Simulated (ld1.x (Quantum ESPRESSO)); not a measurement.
## How hard is this Ti PAW potential?

- Element: Ti (Z = 22)
- Generator: ld1.x (Quantum ESPRESSO) 7.5
- Type: PAW
- Functional: PBE
- Relativity: scalar-relativistic
- Frozen core: [Ne] 3s2
- Valence charge: 10
- Reference configuration: 3p6 3d2 4s2 4p0
- Partial waves: 4s (bound): rcut 2.95, rcutus 3.20 bohr; 4s channel at 0.05 Ry: rcut 2.95, rcutus 3.20 bohr; 3p (bound): rcut 1.50, rcutus 2.00 bohr; 4p (bound, empty): rcut 1.50, rcutus 2.00 bohr; 3d (bound): rcut 1.60, rcutus 1.85 bohr; 3d channel at 0.15 Ry: rcut 1.60, rcutus 1.85 bohr
- Local potential: all-electron potential smoothed inside 2.95 bohr (lloc = -2)
- Core correction: Bessel-smoothed model core inside 1.55 bohr
- Augmentation charge: PSQ, radius 1.65 bohr

The pseudo-atom Hamiltonian at the reference potential is diagonalised in spherical Bessel functions j_l(qr) that vanish at 20 bohr, with q² up to the cutoff. All-electron valence levels (Ry): 4s -0.3283, 3p -2.8562, 4p -0.1078, 3d -0.3130.

Question: How do the lowest levels (Ry) of each channel move with the cutoff, and are there ghosts?

Answer:

```
cutoff (Ry)     s #1     p #1     p #2     d #1    d #2    f #1  Σ f·Δε (mRy)
          8  -0.3283  -2.6875  -0.0643   0.0246  0.0894  0.1040        1687.5
         10  -0.3283  -2.7759  -0.0683  -0.0017  0.0717  0.1040        1104.3
         12  -0.3283  -2.8207  -0.0714  -0.0695  0.0588  0.1040         700.3
         18  -0.3283  -2.8535  -0.0793  -0.2559  0.0505  0.1040         130.6
         21  -0.3283  -2.8554  -0.0846  -0.2894  0.0498  0.1040          51.9
         25  -0.3283  -2.8558  -0.0962  -0.3051  0.0495  0.1040          18.6
         30  -0.3283  -2.8559  -0.1053  -0.3120  0.0494  0.1040           3.9
         35  -0.3283  -2.8561  -0.1073  -0.3126  0.0494  0.1040           1.4
         45  -0.3283  -2.8562  -0.1075  -0.3128  0.0494  0.1040           0.8
         50  -0.3283  -2.8562  -0.1076  -0.3130  0.0494  0.1040           0.3
         55  -0.3283  -2.8562  -0.1077  -0.3130  0.0494  0.1040           0.2
        400  -0.3283  -2.8562  -0.1078  -0.3130  0.0494  0.1040           0.0
```

Result: no extra level below or beside the all-electron valence levels (s, p, d, f tested); 10 mRy is reached at 30 Ry and 1 mRy at 45 Ry.

Test run stopped at test 3 of 7 (negative rho).

Run time: the run behind this took 1 s (wall time) on one thread (processor not recorded).
